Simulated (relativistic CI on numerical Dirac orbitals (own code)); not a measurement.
Sensitivity of the levels of Md35+ to α and to the nuclear radius

Calculated at this level of theory: Dirac-Coulomb-Breit CI, separate exchange-only KLI orbitals for each configuration, derivatives by finite differences, unscaled Slater integrals, QED left out (own radial code, finite nucleus).

CI space (outside the closed core [Kr] 4d10 4f14): 5s2.5p4, 5s.5p5, 5s2.5p3.5d, 5p6, 5s2.5p2.5d2, 5s.5p4.5d, 5s2.5p3.5f, 5s.5p4.5f. Levels of other configurations are missing.

With x = (α/α₀)² − 1 an excitation energy changes as ω = ω₀ + qx; K = 2q/ω₀ is the relative enhancement. Terms are leading LS components, so labels can repeat. The field-shift factor is F = δν/δ⟨r²⟩ for the transition from the lowest level.

Lowest level 5s2.5p4 3P_2.

```tsv
Level	ω₀ (cm⁻¹)	q (cm⁻¹)	F (GHz/fm²)
5s2.5p4 1S_0	55388	2474	2.07
5s2.5p4 3P_1	1028203	1.597e+06	-1460
5s2.5p4 1D_2	1054417	1.592e+06	-1460
5s2.5p3.5d 3D°_2	1073483	53590	98.8
5s2.5p3.5d 3P°_0	1091319	52630	111
5s2.5p3.5d 3D°_1	1096683	64530	46.6
5s2.5p3.5d 3F°_3	1097429	56680	109
5s2.5p3.5d 3F°_4	1262999	239400	136
5s2.5p3.5d 3D°_2	1291398	273400	-46.2
5s2.5p3.5d 3D°_3	1361863	252700	119
5s2.5p3.5d 3D°_1	1383347	257600	82
5s.5p5 3P°_2	1776390	1.755e+06	-8850
5s.5p5 1P°_1	1856307	1.756e+06	-8450
5s2.5p3.5d 3F°_2	2077507	1.653e+06	-1360
5s2.5p3.5d 3D°_1	2078624	1.657e+06	-1480
5s2.5p3.5d 5D°_0	2083600	1.662e+06	-1400
5s2.5p3.5d 3G°_3	2101035	1.655e+06	-1350
5s2.5p4 3P_0	2104649	3.191e+06	-2960
5s2.5p3.5d 3G°_4	2125956	1.649e+06	-1350
5s2.5p2.5d2 3F_2	2150894	126500	128
5s2.5p3.5d 3F°_2	2161568	1.654e+06	-1370
5s2.5p2.5d2 3P_0	2205015	133500	112
5s2.5p3.5d 3D°_3	2211771	1.625e+06	-1310
```

At this charge energies of transitions that change n are usually good to better than 1 %, and those within a shell (Δn = 0) to a few per cent.

(1) Which transition from the lowest level has the largest |K|?

Answers

(1) 5s2.5p4 3P_1 at 1028203 cm⁻¹, K = 3.11.
